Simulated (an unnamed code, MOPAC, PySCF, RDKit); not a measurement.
Pair of molecules: GeH4 (SMILES [GeH4]) (first 5 atoms) with CH6Si (SMILES C[SiH3]); geometry from B3LYP-D3(BJ)/def2-TZVP, rigid monomers moved along the line of their centres of mass till Ge1···H10 is 3.62 Å.
(charge 0, multiplicity 1):
```tsv
atom	x (Å)	y (Å)	z (Å)
Ge	0.1870	-0.1501	0.2054
H	0.7029	-1.1953	1.2046
H	0.8688	-0.3583	-1.1547
H	0.4969	1.2577	0.7319
H	-1.3327	-0.3117	0.0450
C	-1.3130	0.3553	4.3858
Si	0.4381	-0.0449	4.9285
H	-1.4756	1.4342	4.3609
H	-2.0383	-0.0798	5.0759
H	-1.5210	-0.0406	3.3907
H	1.4281	0.6106	4.0414
H	0.6751	-1.5083	4.8924
H	0.6681	0.4318	6.3145
```

| level | interaction energy (kcal/mol) | minus MP2/CBS(def2-SVPD, def2-TZVPPD) + ΔCCSD(T)/def2-SVPD | cost |
|---|---|---|---|
| UFF | -1.27 | -0.47 | - |
| PM7 | -0.73 | 0.07 | - |
| HF/3-21G (no counterpoise) | -0.49 | 0.31 | - |
| HF/6-31G* | 0.35 | 1.15 | - |
| HF/def2-TZVPPD | 0.37 | 1.16 | - |
| PBE/def2-TZVPPD | -0.25 | 0.55 | ×1 |
| PBE-D3(BJ)/def2-TZVPPD | -1.20 | -0.40 | ×1 |
| r2SCAN-D3(BJ)/def2-TZVPPD | -0.85 | -0.05 | ×2 |
| r2SCAN-D4/def2-TZVPPD | -0.78 | 0.02 | ×2 |
| B3LYP/6-31G* (no counterpoise) | 0.15 | 0.95 | - |
| B3LYP/def2-TZVPPD | 0.42 | 1.22 | ×2 |
| B3LYP-D3(BJ)/def2-TZVPPD | -1.08 | -0.28 | ×2 |
| PBE0-D3(BJ)/def2-TZVPPD | -1.17 | -0.37 | ×2 |
| M06-2X/6-31G* (no counterpoise) | -0.83 | -0.03 | - |
| MP2/6-31G* (no counterpoise) | -0.70 | 0.09 | - |
| MP2/def2-SVPD | -0.67 | 0.13 | - |
| MP2/def2-TZVPPD | -0.73 | 0.07 | ×1 |
| SCS-MP2/def2-TZVPPD | -0.48 | 0.32 | - |
| CCSD(T)/def2-SVPD | -0.72 | 0.08 | ×6 |
| MP2/CBS(def2-SVPD, def2-TZVPPD) + ΔCCSD(T)/def2-SVPD | -0.80 | 0.00 | ×7 |

 The comparison column counts from a level with limits of its own.

The rows run from -1.27 (UFF) to 0.42 kcal/mol (B3LYP/def2-TZVPPD). From def2-SVPD to def2-TZVPPD MP2 changes by -0.06. The dispersion term adds -0.95 in PBE-D3(BJ), -1.50 in B3LYP-D3(BJ).

Monomers are frozen at their geometry in the pair; levels with a basis set take the counterpoise correction. Rows marked so take none. RDKit's UFF carries no charges.

Frozen-core correlation. Filled d and f shells under p-block atoms count as core. CBS: X⁻³ extrapolation of the correlation energy, Hartree–Fock from the larger set. Rows in 3-21G, 6-31G* carry no dispersion term and start afresh at each structure (6-31G* with six Cartesian d functions); the Pople sets are all-electron and without relativity. MP2/6-31G* freezes PySCF's default core, which leaves 3d correlated. The state reached by PM7 isn't checked; PM7 holds dispersion and hydrogen-bond terms.

The values were computed with the unnamed code with Gaussian orbitals; MOPAC for PM7 (differences of heats of formation); PySCF for 3-21G rows, 6-31G* rows, the dispersion terms; RDKit for the force fields. Each number belongs to the level named beside it.

Costs are rough ratios of core time to PBE/def2-TZVPPD (about 11 s over the structures, on one shared machine); a dash marks a level with no comparable run of its own.
